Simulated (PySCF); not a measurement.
CH3O2 (SMILES O=C[OH2+]), charge +1, singlet, geometry from GFN2-xTB.

Input for PySCF:
```python
from pyscf import gto, scf, dft

mol = gto.M(
    atom='''
O     0.85180853    0.78882730    0.42093138
C     0.51609906   -0.17301969   -0.10322713
O    -0.99899517   -0.45113405   -0.17128614
H     0.99829671   -1.03383660   -0.56557384
H    -1.55883095    0.30102772    0.13733869
H    -1.35856691   -0.93061903   -0.94956388
''',
    basis='sto-3g',
    charge=1,
    verbose=4,
)

mf = dft.RKS(mol)
mf.xc = 'wb97x'
mf.kernel()
```

**Question.** What is the computed HOMO energy (WB97X/STO-3G run with PySCF)?

**Answer.** -17.28 eV

**Question.** Give the Mulliken (on the basis functions themselves) charges in atom order at the level WB97X/STO-3G.

**Answer.** O1 -0.04, C2 0.30, O3 -0.20, H4 0.20, H5 0.37, H6 0.37

**Question.** What is the computed nuclear repulsion energy (WB97X/STO-3G)?

**Answer.** 75.6030 Eh
